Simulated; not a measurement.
The same bond dissociation along the group O, S, Te.

Gas-phase electronic energies from the program, PBE0-D4/def2-TZVP geometries. CCSD(T)/CBS adds triple-zeta CCSD(T) − MP2 to the extrapolated MP2 energy (def2 sets, frozen cores). This one scheme is used for every species. Functionals use def2-TZVPP. No spin–orbit coupling; open shells (•) take unrestricted orbitals. Elements past krypton have def2 core potentials. For Te outer-core shells are correlated without core-valence functions, which leaves a few kJ/mol of doubt a bond. One conformer a species, not always the lowest.

```
                            reaction  CCSD(T)/CBS(def2) (kJ/mol)
      `CCOC` → `[CH3]`• + `[CH2]OC`•                         392
      `CCSC` → `[CH3]`• + `[CH2]SC`•                           ?
`CC[Te]C` → `[CH3]`• + `[CH2][Te]C`•                         382
```

**Question.** Fill in the missing values. (Best estimate.)

**Answer.** Computed: `CCSC` → `[CH3]`• + `[CH2]SC`•: +372.6 kJ/mol.

Largest T1 diagnostic: 0.019, for `[CH2][Te]C`•.

Wall-clock times of runs on species here (4 to 12 atoms): PBE0-D4/def2-TZVPP single point (7 runs), 0.35 to 6 s each; CCSD(T)/def2-TZVPP single point (7 runs), 1.1 s to 3 min each. They ran on 2 to 4 threads of various Arm Neoverse and Intel Xeon processors (where recorded). Some hosts were shared, and the program was a development build.
